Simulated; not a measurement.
Reactions of C$_{2}$H$_{6}$GeS, SMILES `S=C[CH2][GeH3]`.

Gas-phase electronic energies from the program, PBE0-D4/def2-TZVP geometries. CCSD(T)/CBS is the MP2 limit (def2-TZVPP, def2-QZVPP) plus CCSD(T) − MP2 in def2-TZVPP, frozen cores. This one scheme is used for every species. Functionals use def2-TZVPP. def2 core potentials past Kr. For Ge, I outer-core shells are correlated without core-valence functions, which leaves a few kJ/mol of doubt a bond. Scalar relativity is left out up to krypton. Each species was taken in one conformer, which may not be the lowest.

```json
{"reaction": "`S=C[CH2][GeH3]` + `O[SiH2][SiH3]` → `O[SiH]([SiH3])[GeH3]` + `CC=S`", "CCSD(T)/CBS(def2) (kcal/mol)": "?"}
{"reaction": "`S=C[CH2][GeH3]` + `N[SiH](O)O` → `O[SiH](O)[NH][GeH3]` + `CC=S`", "CCSD(T)/CBS(def2) (kcal/mol)": "-3.7"}
{"reaction": "`S=C[CH2][GeH3]` + HI → `[GeH3][I]` + `CC=S`", "CCSD(T)/CBS(def2) (kcal/mol)": "-21.0"}
{"reaction": "`S=C[CH2][GeH3]` + `SS` → `S[S][GeH3]` + `CC=S`", "CCSD(T)/CBS(def2) (kcal/mol)": "-12.3"}
{"reaction": "`S=C[CH2][GeH3]` + `NCCS` → `N[CH2][GeH3]` + `S=CCCS`", "CCSD(T)/CBS(def2) (kcal/mol)": "7.6"}
```

Q: Fill in the missing values. (Best estimate.)

A: the program gave: `S=C[CH2][GeH3]` + `O[SiH2][SiH3]` → `O[SiH]([SiH3])[GeH3]` + `CC=S`: -5.7 kcal/mol.

Largest T1 diagnostic: 0.016, for `CC=S`.

Wall-clock times of runs on species here (2 to 12 atoms): PBE0-D4/def2-TZVPP single point (13 runs), 0.35 to 11 s each on 2 to 4 threads, plus one NVIDIA H100 GPU for one of the runs; PBE0-D4/def2-TZVP vibrational analysis (10 runs), 3.6 s to 3.4 min each on 2 to 4 threads. They ran on various AMD EPYC, Arm Neoverse and Intel Xeon processors (where recorded). Some hosts and some GPUs were shared, and the program was a development build.
